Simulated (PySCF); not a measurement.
Someone meant to run HF/6-31G* (PySCF) on CrFO$_{2}$ (SMILES [O]=[Cr](=[O])[F]), doublet, at a GFN2-xTB geometry (such geometries of metal compounds can be far from the true shape) (the multiplicity is a formal guess).

Here is a job for PySCF.
```python
from pyscf import gto, scf

mol = gto.Mole()
mol.atom = '''
Cr
O  1 1.538238
O  1 1.538238 2 115.775614
F  1 1.637575 3 122.112193 2 180.000000
'''
mol.basis = '6-31g*'
mol.spin = 3
mol.verbose = 4
mol.build()

mf = scf.UHF(mol)
mf.kernel()
mf.analyze()
```

The log (banner, timings and long lists left out):

```
PySCF version 2.14.0

[INPUT] verbose = 4
[INPUT] num. atoms = 4
[INPUT] num. electrons = 49
[INPUT] charge = 0
[INPUT] spin (= nelec alpha-beta = 2S) = 3
[INPUT] symmetry False subgroup None
[INPUT] Mole.unit = angstrom
[INPUT] Symbol           X                Y                Z      unit          X                Y                Z       unit  Magmom
[...]
nuclear repulsion = 242.31349365588
number of shells = 30
number of NR pGTOs = 178
number of NR cGTOs = 76
basis = 6-31g*
ecp = {}

******** <class 'pyscf.scf.uhf.UHF'> ********
method = UHF
initial guess = minao
damping factor = 0
level_shift factor = 0
DIIS = <class 'pyscf.scf.diis.CDIIS'>
diis_start_cycle = 1
diis_space = 8
diis_damp = 0
SCF conv_tol = 1e-09
SCF conv_tol_grad = None
SCF max_cycles = 50
direct_scf = True
direct_scf_tol = 1e-13
number electrons alpha = 26  beta = 23
Set gradient conv threshold to 3.16228e-05
init E= -1291.66583358354

cycle= 1 E= -1291.94539188805  delta_E= -0.28  |g|= 0.726  |ddm|= 1.85
cycle= 2 E= -1291.73605521653  delta_E= 0.209  |g|= 1.18  |ddm|= 0.93
cycle= 3 E= -1292.18099863859  delta_E= -0.445  |g|= 0.127  |ddm|= 0.523
cycle= 4 E= -1292.19900321733  delta_E= -0.018  |g|= 0.0804  |ddm|= 0.179
cycle= 5 E= -1292.20724083838  delta_E= -0.00824  |g|= 0.0373  |ddm|= 0.114
cycle= 6 E= -1292.21195014124  delta_E= -0.00471  |g|= 0.0232  |ddm|= 0.117
cycle= 7 E= -1292.21332800799  delta_E= -0.00138  |g|= 0.0132  |ddm|= 0.0528
cycle= 8 E= -1292.21407709976  delta_E= -0.000749  |g|= 0.00494  |ddm|= 0.0585
cycle= 9 E= -1292.21415911853  delta_E= -8.2e-05  |g|= 0.00198  |ddm|= 0.0196
cycle= 10 E= -1292.21417076088  delta_E= -1.16e-05  |g|= 0.00125  |ddm|= 0.0057
cycle= 11 E= -1292.21417732078  delta_E= -6.56e-06  |g|= 0.000821  |ddm|= 0.0041
cycle= 12 E= -1292.21418154815  delta_E= -4.23e-06  |g|= 0.000504  |ddm|= 0.00415
cycle= 13 E= -1292.21418302655  delta_E= -1.48e-06  |g|= 0.000354  |ddm|= 0.00226
cycle= 14 E= -1292.21418370051  delta_E= -6.74e-07  |g|= 0.000257  |ddm|= 0.00146
cycle= 15 E= -1292.21418414112  delta_E= -4.41e-07  |g|= 0.000163  |ddm|= 0.00155
cycle= 16 E= -1292.21418426679  delta_E= -1.26e-07  |g|= 9.04e-05  |ddm|= 0.000846
cycle= 17 E= -1292.21418430548  delta_E= -3.87e-08  |g|= 6.1e-05  |ddm|= 0.000433
cycle= 18 E= -1292.21418432213  delta_E= -1.66e-08  |g|= 3.77e-05  |ddm|= 0.00026
cycle= 19 E= -1292.2141843293  delta_E= -7.16e-09  |g|= 2.54e-05  |ddm|= 0.000165
cycle= 20 E= -1292.21418433341  delta_E= -4.11e-09  |g|= 1.37e-05  |ddm|= 0.000168
[...]
converged SCF energy = -1292.21418433447  <S^2> = 4.0335396  2S+1 = 4.1393428
Total Energy =                       -1292.214184334474567
[...]
spin_pop of  0 Cr 4dxz      0.00013
spin_pop of  0 Cr 4dx2-y2    0.00416
spin_pop of  0 Cr 4f-3     -0.00012
spin_pop of  0 Cr 4f-2      0.00003
spin_pop of  0 Cr 4f-1     -0.00017
spin_pop of  0 Cr 4f+0      0.00026
spin_pop of  0 Cr 4f+1      0.00037
spin_pop of  0 Cr 4f+2      0.00033
spin_pop of  0 Cr 4f+3     -0.00003
spin_pop of  1 O 1s       -0.00000
spin_pop of  1 O 2s        0.00657
spin_pop of  1 O 3s       -0.00099
spin_pop of  1 O 2px       0.17500
spin_pop of  1 O 2py       0.03754
spin_pop of  1 O 2pz       0.60840
spin_pop of  1 O 3px       0.00182
spin_pop of  1 O 3py      -0.00072
spin_pop of  1 O 3pz      -0.00175
spin_pop of  1 O 3dxy     -0.00020
spin_pop of  1 O 3dyz      0.00000
spin_pop of  1 O 3dz^2    -0.00027
spin_pop of  1 O 3dxz      0.00051
spin_pop of  1 O 3dx2-y2   -0.00006
spin_pop of  2 O 1s       -0.00000
spin_pop of  2 O 2s        0.00657
spin_pop of  2 O 3s       -0.00099
spin_pop of  2 O 2px       0.28051
spin_pop of  2 O 2py       0.03754
spin_pop of  2 O 2pz       0.50289
spin_pop of  2 O 3px      -0.00164
spin_pop of  2 O 3py      -0.00072
spin_pop of  2 O 3pz       0.00171
spin_pop of  2 O 3dxy     -0.00006
spin_pop of  2 O 3dyz     -0.00014
spin_pop of  2 O 3dz^2     0.00052
spin_pop of  2 O 3dxz     -0.00039
spin_pop of  2 O 3dx2-y2    0.00005
spin_pop of  3 F 1s       -0.00000
spin_pop of  3 F 2s       -0.00380
spin_pop of  3 F 3s       -0.00142
spin_pop of  3 F 2px      -0.01076
spin_pop of  3 F 2py       0.04041
spin_pop of  3 F 2pz      -0.02224
spin_pop of  3 F 3px      -0.00023
spin_pop of  3 F 3py      -0.00015
spin_pop of  3 F 3pz      -0.00059
spin_pop of  3 F 3dxy     -0.00007
spin_pop of  3 F 3dyz     -0.00017
spin_pop of  3 F 3dz^2     0.00001
spin_pop of  3 F 3dxz      0.00011
spin_pop of  3 F 3dx2-y2   -0.00002
 ** Mulliken Spin Density (per atom)  **
spin density of  0 Cr =      1.34719
spin density of  1 O =      0.82586
spin density of  2 O =      0.82586
spin density of  3 F =      0.00109
 ** Mulliken pop alpha/beta on meta-lowdin orthogonal AOs **
 ** Mulliken pop       alpha | beta **
In total            26.00000 | 23.00000
 ** Mulliken atomic charges   ( Nelec_alpha | Nelec_beta ) **
charge of  0Cr =      1.64488  (    11.85116     10.50397 )
charge of  1O =     -0.49933  (     4.66260      3.83673 )
charge of  2O =     -0.49933  (     4.66260      3.83673 )
charge of  3F =     -0.64622  (     4.82365      4.82257 )
Dipole moment(X, Y, Z, Debye):  0.17697, -0.00000,  0.28198
```

Why isn't this the intended calculation, and what should change?

The spin was typed as 3, another state of the same parity. The run ends without an error, but with the wrong result: -1292.21418 Eh against -1292.18615 Eh for the correct input (-17.59 kcal/mol). Signs: electrons (alpha, beta) 26, 23 in place of 25, 24; <S^2> 4.03 in place of 0.79. Mend: spin=1.
```diff
 mol.basis = '6-31g*'
-mol.spin = 3
+mol.spin = 1
 mol.build()
```
